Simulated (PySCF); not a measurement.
One of the candidates below gave these computed data.

All candidates are C7H14.

| technique | computed result |
| --- | --- |
| 13C NMR | chemical shifts (computed TMS as zero) by class: 39.1 (2 C), 36.7 (1 C), 30.8 (2 C), 30.5 (1 C), 25.7 (1 C) ppm [GIAO PBE0/pcSseg-1] |
| Dipole | 0.09 D [PBE0/pcSseg-1] |
| Rotational structure | rotational constants A, B, C: 4.258, 2.216, 1.616 GHz [GFN2-xTB] |
| 1H NMR | chemical shifts (computed TMS as zero) by class: 1.80 (2 H), 1.74 (1 H), 1.70 (2 H), 1.25 (2 H), 1.13 (1 H), 1.10 (1 H), 0.94 (3 H), 0.80 (2 H) ppm [GIAO PBE0/pcSseg-1] |

The electronic properties come from PySCF, for the isolated species, density fitting. Levels stand in brackets. One conformer (not necessarily the lowest) at the GFN2-xTB geometry, without solvent, vibrations or thermal averaging. NMR values are class means; diastereotopic atoms form classes of their own.

Task: Which candidate is it?
A. `C/C=C(/C)CCC`
B. `C=CCCCCC`
C. `CC1CCCCC1`

Result: C. It is `CC1CCCCC1`. Numbering: `[CH3:1][CH:2]1[CH2:3][CH2:4][CH2:5][CH2:6][CH2:7]1`. Its formula, C7H14, gives 1 degree of unsaturation: 1 ring and 0 π bonds in the structure found. 7 carbons fall into 5 classes; from least to most shielded: ring CH2 carbon [C3/C7] (39.1 ppm, 2 C), sp3 CH carbon [C2] (36.7 ppm), ring CH2 carbon [C4/C6] (30.8 ppm, 2 C), ring CH2 carbon [C5] (30.5 ppm), methyl carbon [C1] (25.7 ppm). Hydrogen classes from least to most shielded: 2 H on 2 ring CH2 carbons, C4/C6 (1.80 ppm), 1 H on a ring CH2 carbon, C5 (1.74 ppm), 2 H on 2 ring CH2 carbons, C3/C7 (1.70 ppm), 2 H on 2 ring CH2 carbons, C4/C6 (1.25 ppm), 1 H on an sp3 CH carbon, C2 (1.13 ppm), 1 H on a ring CH2 carbon, C5 (1.10 ppm), 3 H on a methyl carbon, C1 (0.94 ppm), 2 H on 2 ring CH2 carbons, C3/C7 (0.80 ppm). The optimised geometry has point group Cs and is an asymmetric top.

The others, at the same levels:
- `C=CCCCCC` fails: it has 7 carbon classes against 5; its computed 13C shifts are 149.0 (1 C), 120.1 (1 C), 42.4 (1 C), 38.5 (1 C), 37.1 (1 C), 28.7 (1 C), 17.4 (1 C) ppm, 1H shifts are 6.21 (1 H), 5.37 (1 H), 5.19 (1 H), 2.10 (2 H), 1.35 (2 H), 1.32 (2 H), 1.22 (2 H), 1.06 (3 H) ppm and rotational constant A is 11.685 GHz (against 4.258 GHz).
- `C/C=C(/C)CCC` fails: it has 7 carbon classes against 5; its computed 13C shifts are 144.0 (1 C), 126.7 (1 C), 38.2 (1 C), 28.1 (1 C), 27.3 (1 C), 17.4 (1 C), 16.8 (1 C) ppm, 1H shifts are 5.51 (1 H), 1.95 (2 H), 1.82 (3 H), 1.73 (3 H), 1.33 (2 H), 1.04 (3 H) ppm and rotational constant A is 3.275 GHz (against 4.258 GHz).

Each candidate is one conformer, not necessarily the lowest. Dipoles, sizes and rotational constants follow the conformer. The torsions of the flexible species, by atom-mapped SMILES:
- `[CH2:1]=[CH:2][CH2:3][CH2:4][CH2:5][CH2:6][CH3:7]`: C1–C2–C3–C4 118°, C2–C3–C4–C5 179°, C3–C4–C5–C6 180°, C4–C5–C6–C7 180°
- `[CH3:1]/[CH:2]=[C:3](/[CH3:4])[CH2:5][CH2:6][CH3:7]`: C2–C3–C5–C6 -85°, C3–C5–C6–C7 180°

The conformers of `CC1CCCCC1` aren't listed.

Time and hardware: 4 timed runs behind this (inputs of 21 atoms) took 24 to 65 s of wall time each, on one thread of Arm Neoverse N1 or Arm Neoverse V2 (where recorded). Some hosts were shared, so the times are rough.
